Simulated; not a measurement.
Reactions of C₂H₇FSeSi (`C[Si](C)(F)[SeH]`).

Isolated molecules relaxed with PBE0-D4/def2-TZVP; ΔE leaves out vibrations. CBS: MP2 limit from def2 TZ/QZ plus the TZ coupled-cluster correction, frozen cores. Functionals use def2-TZVPP. def2 core potentials past Kr. For Br, Se, Sn, Zr outer-core shells are correlated without core-valence functions, which leaves a few kJ/mol of doubt a bond. Scalar relativity is left out up to krypton. Each species was taken in one conformer, which may not be the lowest.

```json
{"reaction": "`C[Si](C)(F)[SeH]` + `[NH2][Al]([Cl])[Cl]` → `C[Si](C)(N)F` + `[Cl][Al]([Cl])[SeH]`", "CCSD(T)/CBS(def2) (kJ/mol)": "-28"}
{"reaction": "`C[Si](C)(F)[SeH]` + `[F][Zr]([F])([F])[Br]` → `[F][Zr]([F])([F])[SeH]` + `C[Si](C)(F)Br`", "CCSD(T)/CBS(def2) (kJ/mol)": "20"}
{"reaction": "`C[Si](C)(F)[SeH]` + `C[CH2][Sn][Cl]` → `C[CH](C)[Sn][Cl]` + `C[SiH](F)[SeH]`", "CCSD(T)/CBS(def2) (kJ/mol)": "?"}
{"reaction": "`C[Si](C)(F)[SeH]` + `Cl[SiH2]S[SiH](Cl)Cl` → `C[Si](F)(Cl)[SeH]` + `C[SiH2]S[SiH](Cl)Cl`", "CCSD(T)/CBS(def2) (kJ/mol)": "-12"}
```

Question: Fill in the missing values. (Estimate.)

Answer: Computed: `C[Si](C)(F)[SeH]` + `C[CH2][Sn][Cl]` → `C[CH](C)[Sn][Cl]` + `C[SiH](F)[SeH]`: +48.6 kJ/mol.

Largest T1 diagnostic: 0.016, for `[F][Zr]([F])([F])[SeH]`.

Wall-clock times of runs on species here: CCSD(T)/def2-TZVPP single point (13 runs), 4.2 s to 7.1 min each. They ran on 2 to 8 threads of various AMD EPYC, Arm Neoverse and Intel Xeon processors (where recorded), plus one NVIDIA H100 GPU for 4 of the runs. Some shared hosts and GPUs; development build.
